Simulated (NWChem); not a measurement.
```tsv
	SMILES	formula	geometry optimised at
A	FC[SiH](Cl)Cl	CH3Cl2FSi	B3LYP/6-31G* (spherical d)
B	[I][TiH2][I]	TiH2I2	PBE0/def2-SVP
C	[SH][SnH]	SnH2S, singlet	PBE0/def2-SVP
D	[SiH3][PbH]	PbSiH4, singlet	PBE0/def2-SVP
```

**Question.** Rank by static isotropic polarisability, lowest first, as NWChem gives it at PBE/def2-SVPD; def2 core potentials past Kr. Flexible species stand in one conformer each, which need not be the lowest.

**Answer.** A (69.3 bohr³), C (72.1 bohr³), D (88.8 bohr³), B (120.3 bohr³)
